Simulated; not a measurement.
All-electron atom: the nobelium ion No5+ in [Rn] 5f11.

Calculated with a radial shooting solver on a logarithmic mesh with Libxc functionals: scalar-relativistic Kohn-Sham, SCAN, spin-polarised, spherical densities, finite nucleus; open shells are filled with parallel spins first (spin-orbit coupling, left out, can overturn this in heavy ions); meta-GGA in the generalised Kohn-Sham scheme; Fermi nuclear charge, rms radius 5.9 fm (estimated from 0.836 A^(1/3) + 0.57 fm).

Energy parts (hartree):
total: -36541.3291
kinetic: 45162.9594
electron-nucleus: -94289.1676
Hartree: 13155.1669
exchange-correlation: -570.2878

Orbitals (lengths in bohr, moments of r in powers of bohr):
orbital  occ.  eigenvalue (hartree)      <r>
1s up       1             -5518.266  0.01161
1s down     1             -5518.267  0.01161
2s up       1             -1078.740  0.04867
2s down     1             -1078.738  0.04867
2p up       3             -859.0510  0.04691
2p down     3             -859.0496  0.04691
3s up       1             -283.5428   0.1260
3s down     1             -283.5267   0.1260
3p up       3             -223.7800   0.1328
3p down     3             -223.7609   0.1328
3d up       5             -179.9088   0.1217
3d down     5             -179.8909   0.1217
4s up       1             -78.55248   0.2701
4s down     1             -78.53908   0.2701
4p up       3             -59.07195   0.2956
4p down     3             -59.06059   0.2956
4d up       5             -42.27264   0.3055
4d down     5             -42.25851   0.3055
4f up       7             -25.56074   0.2946
4f down     7             -25.53765   0.2945
5s up       1             -20.19951   0.5462
5s down     1             -20.12285   0.5454
5p up       3             -13.93446   0.6192
5p down     3             -13.83800   0.6187
5d up       5              -8.08777   0.7088
5d down     5              -7.98773   0.7095
5f up       7              -2.70942   0.9421
5f down     4              -2.62574   0.9500
6s up       1              -4.70554    1.168
6s down     1              -4.67403    1.172
6p up       3              -3.16322    1.427
6p down     3              -3.13747    1.429

The highest occupied level is 5f down at -71.450 eV. Summed over all electrons, <r^2> = 40.82 bohr^2, which gives a Langevin (diamagnetic) susceptibility term of -32.3 x 10^-6 cm^3/mol. The electron density at the nucleus is 1.636e+07 e/bohr^3 (large components only). The density falls to 0.001 e/bohr^3 at r = 2.98 bohr. For comparison, the ionisation energy in NIST's Atomic Spectra Database is 74 eV (theoretical). In exact Kohn-Sham theory the highest level is minus the ionisation energy, but local and semilocal functionals leave it too shallow, through self-interaction and a potential that decays too fast; potentials with the right tail come closer.

The run behind this needed 0.38 s on one thread (processor not recorded).
